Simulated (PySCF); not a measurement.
Work out the structure from these simulated measurements.

Formula: C6H12O.

| Quantity | Value |
| --- | --- |
| Dipole | 1.42 D [wB97X-D/def2-SVPD] |
| UV, strongest line | among the 8 lowest singlet transitions: S2 at 6.73 eV (184 nm, f = 0.514) [TDDFT wB97X-D/def2-SVPD] |
| NMR, other nuclei | isotropic shieldings of nuclei other than C and H, by class: 248 (1 O) ppm [GIAO PBE0/pcSseg-1] |
| UV, first state | lowest singlet excitation: 6.36 eV (195 nm, f = 0.040) [TDDFT wB97X-D/def2-SVPD] |
| Rotational structure | rotational constants A, B, C: 5.488, 1.239, 1.183 GHz [GFN2-xTB] |
| 13C NMR | chemical shifts (computed TMS as zero) by class: 151.3 (1 C), 122.3 (1 C), 60.3 (1 C), 27.7 (1 C), 25.8 (2 C) ppm [GIAO PBE0/pcSseg-1] |
| Triplet | lowest triplet excitation (Tamm–Dancoff): 4.33 eV [TDA wB97X-D/def2-SVPD] |
| Polarisability | 81.5 au [wB97X-D/def2-SVPD] |
| 1H NMR | chemical shifts (computed TMS as zero) by class: 5.96 (1 H), 4.46 (1 H), 3.74 (3 H), 2.93 (1 H), 0.97 (6 H) ppm [GIAO PBE0/pcSseg-1] |

Electronic properties: PySCF, gas phase, density fitting. Levels stand in brackets. Isolated species at its GFN2-xTB geometry (one conformer only). NMR values are class means; diastereotopic atoms form classes of their own.

**Question.** What is the compound? Reason from the data.

**Answer.** Numbering: `[CH3:1][O:2]/[CH:3]=[CH:4]\[CH:5]([CH3:6])[CH3:7]`. Its formula, C6H12O, gives 1 degree of unsaturation: 0 rings and 1 π bond in the structure found. 6 carbons fall into 5 classes; from least to most shielded: vinylic carbon bearing oxygen [C3] (151.3 ppm), alkene CH carbon [C4] (122.3 ppm), methoxy carbon [C1] (60.3 ppm), allylic carbon [C5] (27.7 ppm), methyl carbon [C6/C7] (25.8 ppm, 2 C). Hydrogen classes from least to most shielded: 1 H on a vinylic carbon bearing oxygen, C3 (5.96 ppm), 1 H on an alkene CH carbon, C4 (4.46 ppm), 3 H on a methoxy carbon, C1 (3.74 ppm), 1 H on an allylic carbon, C5 (2.93 ppm), 6 H on 2 methyl carbons, C6/C7 (0.97 ppm). The other shieldings belong to: 248 ppm, ether oxygen [O2]. The optimised geometry has point group C1 and is an asymmetric top. Structure: `CO/C=C\C(C)C`. Computed isomers that give other values at the same levels: `C=COCCCC` (rotational constant A: 10.715 GHz; this holds for the one conformer computed); `COC1CCCC1` (smallest rotational constant: 1.535 GHz; this holds for the one conformer computed); `CO/C=C/C(C)C` (13C chemical shifts (computed TMS as zero) by class: 153.7 (1 C), 113.3 (1 C), 55.7 (1 C), 34.1 (1 C), 27.3 (2 C) ppm). The assignments are read from this structure; whether some other isomer fits the data as well wasn't checked.

Shape of the structure used: `[CH3:1][O:2]/[CH:3]=[CH:4]\[CH:5]([CH3:6])[CH3:7]`: C1–O2–C3–C4 -173°, C3–C4–C5–C6 115°.

Run times: 5 timed runs behind this (inputs of 19 atoms) took 22 to 79 s of wall time each (median 41 s), on one thread (processor not recorded). For example: PBE0/pcSseg-1 NMR shielding (2 runs), 22 to 23 s each; TDDFT wB97X-D/def2-SVPD, 51 s. This isn't a like-for-like benchmark.
